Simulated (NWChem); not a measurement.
# C2H3BO3; SMILES OB1OC=CO1

```xyz
9

O     -0.0807    -2.0640     0.0000
B     -0.0296    -0.7086     0.0000
O      1.1299     0.0627     0.0000
C      0.6732     1.3739     0.0000
C     -0.6645     1.3895     0.0000
O     -1.1588     0.0961     0.0000
H      0.8053    -2.4525     0.0000
H      1.4090     2.1634     0.0000
H     -1.3782     2.1993     0.0000
```
Atoms are numbered in this order, from 1.

All runs: NWChem. Pople sets run with spherical d functions. Structure relaxed at the B3LYP/6-31G* (spherical d) level. GIAO values for the isolated, static molecule; σ is the absolute isotropic shielding, δ = σ(reference) − σ with the isolated reference molecule computed at the same levels (11B: boron trifluoride, 13C: tetramethylsilane, 1H: tetramethylsilane, 17O: water).

```tsv
level	δ B2 (ppm)	δ O3 (ppm)	δ C4 (ppm)	δ C5 (ppm)	δ O6 (ppm)	δ H7 (ppm)	δ H9 (ppm)
B3LYP/6-31G*	10.8	144.4	126.1	127.6	143.9	3.24	6.47
KT2/pcSseg-1	10.8	179.0	131.9	133.1	177.4	3.54	6.85
PBE0/pcSseg-1	11.5	177.9	139.9	141.4	178.3	3.77	6.87
```
